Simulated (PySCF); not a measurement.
PySCF input for biphenylene (C12H8), SMILES c1ccc2c(c1)-c1ccccc1-2, M06-2X/def2-SVP. The structure is a stationary point at B3LYP-D3(BJ)/def2-SVP.

```python
import numpy as np
from pyscf import gto, scf, dft, lo
from pyscf.data import radii
from pyscf.prop.polarizability import rks as pol

mol = gto.M(
    atom='''
    C     0.00000000   -0.69596669    3.12723677
    C     0.00000000    0.69596669    3.12723677
    C     0.00000000    1.44744575    1.91934837
    C     0.00000000    0.71448237    0.75591611
    C     0.00000000   -0.71448236    0.75591611
    C     0.00000000   -1.44744575    1.91934838
    C     0.00000000   -0.71448237   -0.75591611
    C     0.00000000   -1.44744575   -1.91934837
    C     0.00000000   -0.69596669   -3.12723677
    C     0.00000000    0.69596669   -3.12723677
    C     0.00000000    1.44744575   -1.91934838
    C     0.00000000    0.71448236   -0.75591611
    H     0.00000000   -1.22703211    4.08227216
    H     0.00000000    1.22703212    4.08227216
    H     0.00000000    2.53925572    1.93938473
    H     0.00000000   -2.53925571    1.93938473
    H     0.00000000   -2.53925572   -1.93938473
    H     0.00000000   -1.22703212   -4.08227216
    H     0.00000000    1.22703211   -4.08227216
    H     0.00000000    2.53925571   -1.93938473
    ''',
    basis='def2-SVP',
    charge=0,
    spin=0,
    symmetry=True,
    max_memory=1600,
    verbose=4,
)
mf = dft.RKS(mol, xc='m06-2x').density_fit(auxbasis='def2-universal-jkfit')
mf.grids.level = 4
mf.conv_tol = 1e-10
mf.max_cycle = 100
mf.kernel()
mf.analyze()

# [left out here: the lines that compute and print the populations, bond orders and multipoles]
```

Output:

```
PySCF version 2.14.0

[INPUT] verbose = 4
[INPUT] num. atoms = 20
[INPUT] num. electrons = 80
[INPUT] charge = 0
[INPUT] spin (= nelec alpha-beta = 2S) = 0
[INPUT] symmetry True subgroup None
[INPUT] Mole.unit = angstrom
[INPUT] Symbol           X                Y                Z      unit          X                Y                Z       unit  Magmom
[INPUT]  1 C      0.000000000000  -0.695966690000   3.127236770000 AA    0.000000000000  -1.315186435920   5.909621021969 Bohr   0.0
[INPUT]  2 C      0.000000000000   0.695966690000   3.127236770000 AA    0.000000000000   1.315186435920   5.909621021969 Bohr   0.0
[INPUT]  3 C      0.000000000000   1.447445750000   1.919348370000 AA    0.000000000000   2.735276047666   3.627042756930 Bohr   0.0
[INPUT]  4 C      0.000000000000   0.714482370000   0.755916110000 AA    0.000000000000   1.350176000130   1.428474421047 Bohr   0.0
[INPUT]  5 C      0.000000000000  -0.714482360000   0.755916110000 AA    0.000000000000  -1.350175981233   1.428474421047 Bohr   0.0
[INPUT]  6 C      0.000000000000  -1.447445750000   1.919348380000 AA    0.000000000000  -2.735276047666   3.627042775828 Bohr   0.0
[INPUT]  7 C      0.000000000000  -0.714482370000  -0.755916110000 AA    0.000000000000  -1.350176000130  -1.428474421047 Bohr   0.0
[INPUT]  8 C      0.000000000000  -1.447445750000  -1.919348370000 AA    0.000000000000  -2.735276047666  -3.627042756930 Bohr   0.0
[INPUT]  9 C      0.000000000000  -0.695966690000  -3.127236770000 AA    0.000000000000  -1.315186435920  -5.909621021969 Bohr   0.0
[INPUT] 10 C      0.000000000000   0.695966690000  -3.127236770000 AA    0.000000000000   1.315186435920  -5.909621021969 Bohr   0.0
[INPUT] 11 C      0.000000000000   1.447445750000  -1.919348380000 AA    0.000000000000   2.735276047666  -3.627042775828 Bohr   0.0
[INPUT] 12 C      0.000000000000   0.714482360000  -0.755916110000 AA    0.000000000000   1.350175981233  -1.428474421047 Bohr   0.0
[INPUT] 13 H      0.000000000000  -1.227032110000   4.082272160000 AA    0.000000000000  -2.318754633947   7.714376348337 Bohr   0.0
[INPUT] 14 H      0.000000000000   1.227032120000   4.082272160000 AA    0.000000000000   2.318754652844   7.714376348337 Bohr   0.0
[INPUT] 15 H      0.000000000000   2.539255720000   1.939384730000 AA    0.000000000000   4.798497871035   3.664905989864 Bohr   0.0
[INPUT] 16 H      0.000000000000  -2.539255710000   1.939384730000 AA    0.000000000000  -4.798497852138   3.664905989864 Bohr   0.0
[INPUT] 17 H      0.000000000000  -2.539255720000  -1.939384730000 AA    0.000000000000  -4.798497871035  -3.664905989864 Bohr   0.0
[INPUT] 18 H      0.000000000000  -1.227032120000  -4.082272160000 AA    0.000000000000  -2.318754652844  -7.714376348337 Bohr   0.0
[INPUT] 19 H      0.000000000000   1.227032110000  -4.082272160000 AA    0.000000000000   2.318754633947  -7.714376348337 Bohr   0.0
[INPUT] 20 H      0.000000000000   2.539255710000  -1.939384730000 AA    0.000000000000   4.798497852138  -3.664905989864 Bohr   0.0

nuclear repulsion = 588.504997248111
point group symmetry = D2h
symmetry origin: [ 0.00000000e+00 -3.33066907e-17 -1.38777878e-16]
symmetry axis x: [1. 0. 0.]
symmetry axis y: [ 0.00000000e+00  1.00000000e+00 -1.19811816e-10]
symmetry axis z: [0.00000000e+00 1.19811816e-10 1.00000000e+00]
num. orbitals of irrep Ag = 38
num. orbitals of irrep B1g = 14
num. orbitals of irrep B2g = 14
num. orbitals of irrep B3g = 38
num. orbitals of irrep Au = 14
num. orbitals of irrep B1u = 38
num. orbitals of irrep B2u = 38
num. orbitals of irrep B3u = 14
number of shells = 96
number of NR pGTOs = 344
number of NR cGTOs = 208
basis = def2-SVP
ecp = {}


[settings echo left out]
init E= -464.359639656848
HOMO (B2g) = -0.229611598028212  LUMO (B1g) = -0.100900858166431  gap/eV = 3.50240
cycle= 1 E= -461.461083378535  delta_E=  2.9  |g|= 0.302  |ddm|= 5.83
HOMO (B2g) = -0.236337353422511  LUMO (B1g) = -0.0142575473009701  gap/eV = 6.04310
cycle= 2 E= -461.489847859918  delta_E= -0.0288  |g|= 0.153  |ddm|= 0.818
HOMO (B2g) = -0.253389533593995  LUMO (B1g) = -0.025395855087357  gap/eV = 6.20402
cycle= 3 E= -461.493861449514  delta_E= -0.00401  |g|= 0.0953  |ddm|= 0.257
HOMO (B2g) = -0.256234183787259  LUMO (B1g) = -0.0286853525627149  gap/eV = 6.19192
cycle= 4 E= -461.495838276361  delta_E= -0.00198  |g|= 0.0425  |ddm|= 0.155
HOMO (B2g) = -0.25195131068658  LUMO (B1g) = -0.0241411344727602  gap/eV = 6.19903
cycle= 5 E= -461.496347099423  delta_E= -0.000509  |g|= 0.00155  |ddm|= 0.0576
HOMO (B2g) = -0.25201963671411  LUMO (B1g) = -0.0240997186664886  gap/eV = 6.20202
cycle= 6 E= -461.496347854155  delta_E= -7.55e-07  |g|= 0.00111  |ddm|= 0.00381
HOMO (B2g) = -0.25199150291066  LUMO (B1g) = -0.0240529018138904  gap/eV = 6.20253
cycle= 7 E= -461.496348178207  delta_E= -3.24e-07  |g|= 0.000226  |ddm|= 0.00133
HOMO (B2g) = -0.252003608388562  LUMO (B1g) = -0.0240428288730192  gap/eV = 6.20313
cycle= 8 E= -461.496348206141  delta_E= -2.79e-08  |g|= 5.97e-05  |ddm|= 0.000432
[...]
pop of  5 C 3dz^2         0.00107
pop of  5 C 3dxz          0.00061
pop of  5 C 3dx2-y2       0.00114
pop of  6 C 1s            1.99991
pop of  6 C 2s            0.95234
pop of  6 C 3s            0.00553
pop of  6 C 2px           0.97938
pop of  6 C 2py           1.03145
pop of  6 C 2pz           1.01185
pop of  6 C 3px           0.00211
pop of  6 C 3py           0.00518
pop of  6 C 3pz           0.00395
pop of  6 C 3dxy          0.00066
pop of  6 C 3dyz          0.00108
pop of  6 C 3dz^2         0.00125
pop of  6 C 3dxz          0.00093
pop of  6 C 3dx2-y2       0.00128
pop of  7 C 1s            1.99991
pop of  7 C 2s            0.96521
pop of  7 C 3s            0.00475
pop of  7 C 2px           1.00876
pop of  7 C 2py           1.09040
pop of  7 C 2pz           1.03011
pop of  7 C 3px           0.00204
pop of  7 C 3py           0.00562
pop of  7 C 3pz           0.00654
pop of  7 C 3dxy          0.00045
pop of  7 C 3dyz          0.00126
pop of  7 C 3dz^2         0.00107
pop of  7 C 3dxz          0.00061
pop of  7 C 3dx2-y2       0.00114
pop of  8 C 1s            1.99992
pop of  8 C 2s            0.96996
pop of  8 C 3s            0.00473
pop of  8 C 2px           1.00163
pop of  8 C 2py           1.04453
pop of  8 C 2pz           1.06400
pop of  8 C 3px           0.00211
pop of  8 C 3py           0.00624
pop of  8 C 3pz           0.00531
pop of  8 C 3dxy          0.00058
pop of  8 C 3dyz          0.00108
pop of  8 C 3dz^2         0.00112
pop of  8 C 3dxz          0.00040
pop of  8 C 3dx2-y2       0.00121
pop of  9 C 1s            1.99992
pop of  9 C 2s            0.96996
pop of  9 C 3s            0.00473
pop of  9 C 2px           1.00163
pop of  9 C 2py           1.04453
pop of  9 C 2pz           1.06400
pop of  9 C 3px           0.00211
pop of  9 C 3py           0.00624
pop of  9 C 3pz           0.00531
pop of  9 C 3dxy          0.00058
pop of  9 C 3dyz          0.00108
pop of  9 C 3dz^2         0.00112
pop of  9 C 3dxz          0.00040
pop of  9 C 3dx2-y2       0.00121
pop of  10 C 1s           1.99991
pop of  10 C 2s           0.96521
pop of  10 C 3s           0.00475
pop of  10 C 2px          1.00876
pop of  10 C 2py          1.09040
pop of  10 C 2pz          1.03011
pop of  10 C 3px          0.00204
pop of  10 C 3py          0.00562
pop of  10 C 3pz          0.00654
pop of  10 C 3dxy         0.00045
pop of  10 C 3dyz         0.00126
pop of  10 C 3dz^2        0.00107
pop of  10 C 3dxz         0.00061
pop of  10 C 3dx2-y2      0.00114
pop of  11 C 1s           1.99991
pop of  11 C 2s           0.95234
pop of  11 C 3s           0.00553
pop of  11 C 2px          0.97938
pop of  11 C 2py          1.03145
pop of  11 C 2pz          1.01185
pop of  11 C 3px          0.00211
pop of  11 C 3py          0.00518
pop of  11 C 3pz          0.00395
pop of  11 C 3dxy         0.00066
pop of  11 C 3dyz         0.00108
pop of  11 C 3dz^2        0.00125
pop of  11 C 3dxz         0.00093
pop of  11 C 3dx2-y2      0.00128
pop of  12 H 1s           0.88346
pop of  12 H 2s           0.00859
pop of  12 H 2px          0.00019
pop of  12 H 2py          0.00035
pop of  12 H 2pz          0.00102
pop of  13 H 1s           0.88346
pop of  13 H 2s           0.00859
pop of  13 H 2px          0.00019
pop of  13 H 2py          0.00035
pop of  13 H 2pz          0.00102
pop of  14 H 1s           0.87853
pop of  14 H 2s           0.00875
pop of  14 H 2px          0.00015
pop of  14 H 2py          0.00131
pop of  14 H 2pz          0.00008
pop of  15 H 1s           0.87853
pop of  15 H 2s           0.00875
pop of  15 H 2px          0.00015
pop of  15 H 2py          0.00131
pop of  15 H 2pz          0.00008
pop of  16 H 1s           0.87853
pop of  16 H 2s           0.00875
pop of  16 H 2px          0.00015
pop of  16 H 2py          0.00131
pop of  16 H 2pz          0.00008
pop of  17 H 1s           0.88346
pop of  17 H 2s           0.00859
pop of  17 H 2px          0.00019
pop of  17 H 2py          0.00035
pop of  17 H 2pz          0.00102
pop of  18 H 1s           0.88346
pop of  18 H 2s           0.00859
pop of  18 H 2px          0.00019
pop of  18 H 2py          0.00035
pop of  18 H 2pz          0.00102
pop of  19 H 1s           0.87853
pop of  19 H 2s           0.00875
pop of  19 H 2px          0.00015
pop of  19 H 2py          0.00131
pop of  19 H 2pz          0.00008
 [note: PySCF takes these on meta-Lowdin orbitals]
 ** Mulliken atomic charges  **
charge of    0C =     -0.10281
charge of    1C =     -0.10281
charge of    2C =     -0.11787
charge of    3C =      0.00310
charge of    4C =      0.00310
charge of    5C =     -0.11787
charge of    6C =      0.00310
charge of    7C =     -0.11787
charge of    8C =     -0.10281
charge of    9C =     -0.10281
charge of   10C =     -0.11787
charge of   11C =      0.00310
charge of   12H =      0.10639
charge of   13H =      0.10639
charge of   14H =      0.11119
charge of   15H =      0.11119
charge of   16H =      0.11119
charge of   17H =      0.10639
charge of   18H =      0.10639
charge of   19H =      0.11119
Dipole moment(X, Y, Z, Debye):  0.00000,  0.00000, -0.00000
Mulliken charges [-0.0249 -0.0249 -0.0822  0.0661  0.0661 -0.0822  0.0661 -0.0822 -0.0249
 -0.0249 -0.0822  0.0661  0.026   0.026   0.015   0.015   0.015   0.026
  0.026   0.015 ] spin [0. 0. 0. 0. 0. 0. 0. 0. 0. 0. 0. 0. 0. 0. 0. 0. 0. 0. 0. 0.]
lowdin charges [-0.029  -0.029  -0.0375 -0.0039 -0.0039 -0.0375 -0.0039 -0.0375 -0.029
 -0.029  -0.0375 -0.0039  0.0343  0.0343  0.036   0.036   0.036   0.0343
  0.0343  0.036 ] spin [0. 0. 0. 0. 0. 0. 0. 0. 0. 0. 0. 0. 0. 0. 0. 0. 0. 0. 0. 0.]
meta_lowdin charges [-0.1028 -0.1028 -0.1179  0.0031  0.0031 -0.1179  0.0031 -0.1179 -0.1028
 -0.1028 -0.1179  0.0031  0.1064  0.1064  0.1112  0.1112  0.1112  0.1064
  0.1064  0.1112] spin [0. 0. 0. 0. 0. 0. 0. 0. 0. 0. 0. 0. 0. 0. 0. 0. 0. 0. 0. 0.]
IAO charges [-0.1416 -0.1416 -0.1567  0.0033  0.0033 -0.1567  0.0033 -0.1567 -0.1416
 -0.1416 -0.1567  0.0033  0.1452  0.1452  0.1498  0.1498  0.1498  0.1452
  0.1452  0.1498] spin [0. 0. 0. 0. 0. 0. 0. 0. 0. 0. 0. 0. 0. 0. 0. 0. 0. 0. 0. 0.]
bond order C1-C2: Mayer 1.504, Wiberg (Lowdin) 1.555
bond order C2-C3: Mayer 1.268, Wiberg (Lowdin) 1.356
bond order C1-C4: Mayer 0.088, Wiberg (Lowdin) 0.111
bond order C3-C4: Mayer 1.514, Wiberg (Lowdin) 1.545
bond order C2-C5: Mayer 0.088, Wiberg (Lowdin) 0.111
bond order C4-C5: Mayer 1.253, Wiberg (Lowdin) 1.259
bond order C1-C6: Mayer 1.268, Wiberg (Lowdin) 1.356
bond order C5-C6: Mayer 1.514, Wiberg (Lowdin) 1.545
bond order C4-C7: Mayer 0.004, Wiberg (Lowdin) 0.146
bond order C5-C7: Mayer 0.891, Wiberg (Lowdin) 1.004
bond order C7-C8: Mayer 1.514, Wiberg (Lowdin) 1.545
bond order C8-C9: Mayer 1.268, Wiberg (Lowdin) 1.356
bond order C7-C10: Mayer 0.088, Wiberg (Lowdin) 0.111
bond order C9-C10: Mayer 1.504, Wiberg (Lowdin) 1.555
bond order C10-C11: Mayer 1.268, Wiberg (Lowdin) 1.356
bond order C4-C12: Mayer 0.891, Wiberg (Lowdin) 1.004
bond order C5-C12: Mayer 0.004, Wiberg (Lowdin) 0.146
bond order C7-C12: Mayer 1.253, Wiberg (Lowdin) 1.259
bond order C9-C12: Mayer 0.088, Wiberg (Lowdin) 0.111
bond order C11-C12: Mayer 1.514, Wiberg (Lowdin) 1.545
bond order C1-H13: Mayer 0.980, Wiberg (Lowdin) 0.934
bond order C2-H14: Mayer 0.980, Wiberg (Lowdin) 0.934
bond order C3-H15: Mayer 1.001, Wiberg (Lowdin) 0.933
bond order C6-H16: Mayer 1.001, Wiberg (Lowdin) 0.933
bond order C8-H17: Mayer 1.001, Wiberg (Lowdin) 0.933
bond order C9-H18: Mayer 0.980, Wiberg (Lowdin) 0.934
bond order C10-H19: Mayer 0.980, Wiberg (Lowdin) 0.934
bond order C11-H20: Mayer 1.001, Wiberg (Lowdin) 0.933
dipole / D [ 0.  0. -0.] traceless quadrupole (Buckingham) / D A [[-15.3111   0.       0.    ]
 [  0.       7.002    0.    ]
 [  0.       0.       8.3091]]
ESP charges [-0.1724 -0.1724 -0.1624  0.0323  0.0323 -0.1624  0.0323 -0.1624 -0.1724
 -0.1724 -0.1624  0.0323  0.1513  0.1513  0.1512  0.1512  0.1512  0.1513
  0.1513  0.1512]
Isotropic polarizability 128.074084231
Polarizability anisotropy 131.669885014
```

The run converged.

Cost: very roughly 15 core-minutes.
